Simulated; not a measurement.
Exchange energies: the exact (Fock) value of the Kohn-Sham orbitals and density-functional approximations, as 100 (|E| - |E exact|)/|E exact|, negative where the magnitude is too small. Species: Sr2+ [Kr]; Ba [Xe] 6s2; As3+ [Ar] 3d10 4s2; Rb+ [Kr]; Bi [Hg] 6p3. Method: non-relativistic Kohn-Sham, r2SCAN, spin-polarised, spherical densities, point nucleus; meta-GGA in the generalised Kohn-Sham scheme; computed with a radial shooting solver on a logarithmic mesh with Libxc functionals. Every spin shell is full or empty, so the densities are truly spherical. Functionals are evaluated on that one density, not self-consistently.

functional,Sr2+,Ba,As3+,Rb+,Bi
exact (hartree),-101.683,-189.075,-80.5246,-97.7577,-366.194
LDA,-5.47,-4.66,-5.66,-5.50,-3.77
B88,+0.02,+0.01,+0.19,+0.03,+0.03
PBEsol,-2.52,-2.20,-2.49,-2.53,-1.80
revPBE,-0.28,-0.31,-0.08,-0.26,-0.29
RPBE,-0.21,-0.26,0.00,-0.19,-0.25
PW91,-0.03,-0.02,+0.14,-0.01,+0.02
OPTX,+0.90,+1.32,+0.93,+0.88,+1.91
WC,-0.99,-0.83,-0.90,-0.99,-0.64
AM05,-5.04,-4.37,-5.15,-5.07,-3.58
B86b,+0.01,-0.02,+0.21,+0.03,-0.03
TPSS,-0.17,-0.34,+0.05,-0.14,-0.46
revTPSS,-0.86,-0.95,-0.67,-0.84,-0.92
Tao-Mo,-0.72,-0.83,-0.52,-0.70,-0.86
MVS,+0.04,+0.05,+0.10,+0.05,+0.07

Time and hardware: 5 timed runs behind this took 0.16 to 0.32 s of wall time each (median 0.18 s), on one thread (processor not recorded).
